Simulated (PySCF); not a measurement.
Someone meant to run B3LYP/def2-SVP, IEF-PCM(water) (PySCF) on HfO2, charge +1, doublet, at a GFN2-xTB geometry (such geometries of metal compounds can be far from the true shape) (the multiplicity is a formal guess) (core potentials on Hf).

PySCF was given this input:
```python
from pyscf import gto, scf, dft, solvent

mol = gto.Mole()
mol.atom = '''
    Hf    0.128040   -0.102617    0.125055
    O     0.522542    0.714429   -1.480369
    O    -1.674899    0.209120    0.354872
'''
mol.basis = 'def2-svp'
mol.ecp = {'Hf': 'def2-svp'}
mol.charge = 1
mol.spin = 1
mol.verbose = 4
mol.build()

mf = dft.UKS(mol)
mf.xc = 'b3lyp'
mf = mf.PCM()
mf.with_solvent.method = 'IEF-PCM'
mf.with_solvent.eps = 'water'
mf.kernel()
```

It wrote (shortened):

```
level_shift factor = 0
DIIS = <class 'pyscf.scf.diis.CDIIS'>
diis_start_cycle = 1
diis_space = 8
diis_damp = 0
SCF conv_tol = 1e-09
SCF conv_tol_grad = None
SCF max_cycles = 50
direct_scf = True
direct_scf_tol = 1e-13
number electrons alpha = 14  beta = 13
XC library pyscf.dft.libxc version 7.1.2
    S. Lehtola, C. Steigemann, M. J. T. Oliveira, and M. A. L. Marques,  SoftwareX 7, 1–5 (2018)
XC functionals = b3lyp
    P. J. Stephens, F. J. Devlin, C. F. Chabalowski, and M. J. Frisch,  J. Phys. Chem. 98, 11623 (1994)
radial grids:
    Treutler-Ahlrichs [JCP 102, 346 (1995); DOI:10.1063/1.469408] (M4) radial grids

becke partition: Becke, JCP 88, 2547 (1988); DOI:10.1063/1.454033
pruning grids: <function nwchem_prune>
grids dens level: 3
symmetrized grids: False
atomic radii adjust function: <function treutler_atomic_radii_adjust>
small_rho_cutoff = 0
******** <class 'pyscf.solvent.pcm.PCM'> (In testing) ********

WARN: PCM is an experimental feature. It is still in testing.
Features and APIs may be changed in the future.

lebedev_order = 29 (302 grids per sphere)
eps = water
frozen = False
Set gradient conv threshold to 3.16228e-05
tot grids = 51960
Traceback (most recent call last):
  File "input.py", line 21, in <module>
  File "<string>", line 2, in kernel
  File "site-packages/pyscf/scf/hf.py", line 2099, in scf
  File "site-packages/pyscf/scf/hf.py", line 132, in kernel
  File "site-packages/pyscf/solvent/_attach_solvent.py", line 88, in get_veff
  File "site-packages/pyscf/solvent/ddcosmo.py", line 764, in kernel
  File "site-packages/pyscf/solvent/pcm.py", line 470, in _get_vind
  File "site-packages/pyscf/solvent/pcm.py", line 433, in build
TypeError: unsupported operand type(s) for -: 'str' and 'float'
```

Problem. Find the mistake and give the fix.

Solution. Eps was given the solvent's name. The program stops before any SCF cycle: `TypeError: unsupported operand type(s) for -: 'str' and 'float'`. Mend: 78.3553.
```diff
 mf.with_solvent.method = 'IEF-PCM'
-mf.with_solvent.eps = 'water'
+mf.with_solvent.eps = 78.3553
 mf.kernel()
```
The mended run converges to -198.19624 Eh.
